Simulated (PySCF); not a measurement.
# [ThCl2]2+ at several levels of theory

Computed with PySCF 2.14.0 (density fitting, no spin-orbit coupling) at the geometry relaxed with PBE0:

```xyz
3
[ThCl2]2+ (singlet)
Th    0.0000    0.0000   -0.5310
Cl    1.8803    0.0000    0.9662
Cl   -1.8803    0.0000    0.9662
```

| level | basis | state | HOMO (eV) | gap (eV) | charge on Th1 (e) | population of f-type functions on Th1 (core shells left out) | dipole about the centre of mass (D) | largest force component (eV/Å) |
| --- | --- | --- | --- | --- | --- | --- | --- | --- |
| PBE0 | Th Stuttgart RSC 1997 with ECP60, Cl def2-SVP | singlet | -19.88 | 6.12 | 1.75 | 0.61 | 4.60 | 0.03 |
| revPBE | the same | singlet | -18.61 | 3.51 | 1.67 | 0.71 | 4.03 | 0.54 |
| BLYP | the same | singlet | -18.41 | 3.44 | 1.62 | 0.71 | 3.99 | 0.96 |

Charges are Mulliken's, which hang on the basis. The relaxation used the grid (50, 194), these runs (75, 302) or, all-electron (x2c bases, spin-free X2C Hamiltonian), (99, 590).

Question: What does PBE0 with Th Stuttgart RSC 1997 with ECP60, Cl def2-TZVP give here?

Answer: state singlet, HOMO (eV) -19.67, gap (eV) 6.07, charge on Th1 (e) 2.03, population of f-type functions on Th1 (core shells left out) 0.53, dipole about the centre of mass (D) 4.27, largest force component (eV/Å) 0.48. Time: 14 s on 2 threads of Arm Neoverse V2, on a shared host, from free ions and atoms.

In the first row's basis the gap widens with exact exchange: 3.4 to 3.5 eV for BLYP, revPBE (none); 6.1 eV for PBE0 (a fixed share).

No other spin state of this charge was computed.
